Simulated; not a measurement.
Results of a calculation; reference values are marked as such.
Cf, 98 electrons, occupied as [Rn] 5f12 (not the ground configuration). Level of theory: Dirac Kohn-Sham, exchange-only PBE, spin-unpolarised, spherical densities, finite nucleus; open shells fill j = l - 1/2 first; Fermi nuclear charge, rms radius 5.84 fm (estimated from 0.836 A^(1/3) + 0.57 fm) (a radial shooting solver on a logarithmic mesh with Libxc functionals).

Radial electron density D(r) = 4 pi r^2 rho(r):

```
   r/bohr * D(r) (the largest magnitude, 192, reaches the edge; | marks zero)
0.0009876 |        *
 0.001168 |          *
 0.001382 |             *
 0.001622 |               *
 0.001918 |                  *
 0.002251 |                      *
 0.002663 |                          *
 0.003125 |                             *
 0.003697 |                                  *
 0.004373 |                                     *
 0.005132 |                                        *
 0.006071 |                                           *
 0.007124 |                                            *
 0.008428 |                                            *
  0.00997 |                                           *
   0.0117 |                                         *
  0.01384 |                                       *
  0.01624 |                                      *
  0.01921 |                                       *
  0.02273 |                                          *
  0.02667 |                                               *
  0.03155 |                                                    *
  0.03702 |                                                      *
   0.0438 |                                                     *
  0.05139 |                                                 *
   0.0608 |                                             *
  0.07192 |                                            *
   0.0844 |                                                *
  0.09984 |                                                     *
   0.1172 |                                                    *
   0.1386 |                                             *
   0.1639 |                                     *
   0.1924 |                                  *
   0.2276 |                                     *
   0.2671 |                                       *
   0.3159 |                                  *
   0.3708 |                         *
   0.4386 |                *
   0.5188 |             *
   0.6088 |             *
   0.7202 |           *
   0.8452 |         *
   0.9998 |      *
    1.183 |    *
    1.388 |   *
    1.642 |  *
    1.927 | *
    2.279 |*
    2.696 *
    3.164 *
    3.743 *
    4.392 *
    5.195 *
    6.097 *
    7.212 *
    8.532 *
    10.01 *
    11.84 *
     13.9 *
    16.44 *
```

D(r) has 4 maxima, at r = 0.00778, 0.0382, 0.108, 0.263 bohr, and minima at 0.0165, 0.0675, 0.189 bohr, inside which lie 2.11, 10.81, 30.25 electrons.

Cost: the calculation behind this needed 1.9 s on one thread (processor not recorded).
